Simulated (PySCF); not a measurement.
Computed with PBE-D3(BJ)/def2-TZVP // PBE0-D3(BJ)/def2-TZVP (PySCF). Isolated molecules, 0 K electronic values unless said otherwise. Excitations are Tamm–Dancoff values on a coarser integration grid. The basis has no diffuse functions, so Rydberg states are missing or too high.

Reference species (SMILES): `[SiH3][Si@H]1[SiH2]C1` (neutral, multiplicity 1).

The dipole moment comes out as 0.51 D. The brightest of the four lowest singlets (TDA) is 5.14 eV. The LUMO is -1.29 eV.

Changed species: `[SiH](/[SiH3])=[SiH]\C`.

Problem. Predict the effect on the dipole moment, brightest of the four lowest singlets (TDA) and LUMO.

Solution. the dipole moment rises by 1.12 D, to 1.63 D; the brightest of the four lowest singlets (TDA) falls by 0.95 eV, to 4.19 eV; the LUMO falls by 1.07 eV, to -2.36 eV.
